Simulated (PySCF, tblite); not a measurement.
Isomers of C4H12NPSi, one GFN2-xTB conformer each. Single-point energies are computed at PBE0/pcSseg-1 (PySCF, gas phase, no added dispersion term), electronic only.

```csv
SMILES,GFN2-xTB relative energy (kJ/mol)
CC(C)/C=N/[SiH2]P,0.0
C=CCN(C)[SiH2]P,33.6
CN([SiH2]P)C1CC1,12.8
CCC/C=N/[SiH2]P,0.6
```

Conformers: `[CH3:1][CH:2]([CH3:3])/[CH:4]=[N:5]/[SiH2:6][PH2:7]` with C1–C2–C4–N5 -105°, C4–N5–Si6–P7 -108°, N5–Si6–P7–H 93° and -174°; `[CH2:1]=[CH:2][CH2:3][N:4]([CH3:5])[SiH2:6][PH2:7]` with C1–C2–C3–N4 -121°, C2–C3–N4–C5 -80°, C3–N4–Si6–P7 31°, N4–Si6–P7–H -96° and 171°; `[CH3:1][N:2]([SiH2:3][PH2:4])[CH:5]1[CH2:6][CH2:7]1` with C1–N2–Si3–P4 23°, N2–Si3–P4–H 173° and -95°, C1–N2–C5–C6 63°; `[CH3:1][CH2:2][CH2:3]/[CH:4]=[N:5]/[SiH2:6][PH2:7]` with C1–C2–C3–C4 66°, C2–C3–C4–N5 -111°, C4–N5–Si6–P7 -97°, N5–Si6–P7–H -61° and -154°.

Problem. What does PBE0/pcSseg-1 give for the same structures?

Solution. 
| SMILES | PBE0/pcSseg-1 E (Eh) | PBE0/pcSseg-1 (kJ/mol) | GFN2-xTB (kJ/mol) | point group |
| --- | --- | --- | --- | --- |
| CC(C)/C=N/[SiH2]P | -844.67716 | 0.0 | 0.0 | C1 |
| CCC/C=N/[SiH2]P | -844.67577 | 3.6 | 0.6 | C1 |
| C=CCN(C)[SiH2]P | -844.65517 | 57.7 | 33.6 | C1 |
| CN([SiH2]P)C1CC1 | -844.64891 | 74.2 | 12.8 | C1 |

Both levels put the same isomer lowest; measured from each level's own lowest isomer, the values differ by up to 61.4 kJ/mol (CN([SiH2]P)C1CC1: 12.8 against 74.2). As drawn, the lowest has a C=N bond, which the highest lacks; the highest has a three-membered ring, which the lowest lacks. Neighbours about 10 kJ/mol apart or less (CC(C)/C=N/[SiH2]P and CCC/C=N/[SiH2]P) can change places with a better method, another conformer or zero-point energy.

Problem. Which frontier levels, dipoles and rotational constants go with these structures?

Solution. 
```tsv
SMILES	HOMO (eV, PBE0/pcSseg-1)	LUMO (eV)	dipole (D)	A, B, C (MHz)
CC(C)/C=N/[SiH2]P	-6.86	-0.71	2.32	3663, 700.5, 611.0
CCC/C=N/[SiH2]P	-6.91	-0.78	1.50	2655, 905.8, 707.5
C=CCN(C)[SiH2]P	-6.40	0.10	1.40	1900, 1425, 926.3
CN([SiH2]P)C1CC1	-6.05	0.54	1.18	4510, 867.2, 781.4
```

Problem. What happens when harmonic zero-point energies from GFN2-xTB frequencies are added?

Solution. 
```tsv
SMILES	ZPE (kJ/mol)	electronic (kJ/mol)	with ZPE (kJ/mol)
CC(C)/C=N/[SiH2]P	386.3	0.0	0.0
CCC/C=N/[SiH2]P	388.0	3.6	5.3
C=CCN(C)[SiH2]P	386.0	57.7	57.4
CN([SiH2]P)C1CC1	390.7	74.2	78.5
```

The zero-point energies span 4.7 kJ/mol. The order is unchanged.

Problem. As an exercise, what shares would exp(−E/RT) give at 1000 K from these electronic energies alone (no entropy, no degeneracies)?

Solution. RT = 8.314 kJ/mol: CC(C)/C=N/[SiH2]P 60.7 %, CCC/C=N/[SiH2]P 39.2 %, C=CCN(C)[SiH2]P 0.1 %, CN([SiH2]P)C1CC1 under 0.1 %.

Wall times with 19 atoms in the input: PBE0/pcSseg-1 NMR shielding in PySCF (4 runs), 39 to 57 s each. They ran on one thread of Arm Neoverse N1 or Arm Neoverse V1. Each time covers all that its run computed. The hosts were shared, so the times are rough.
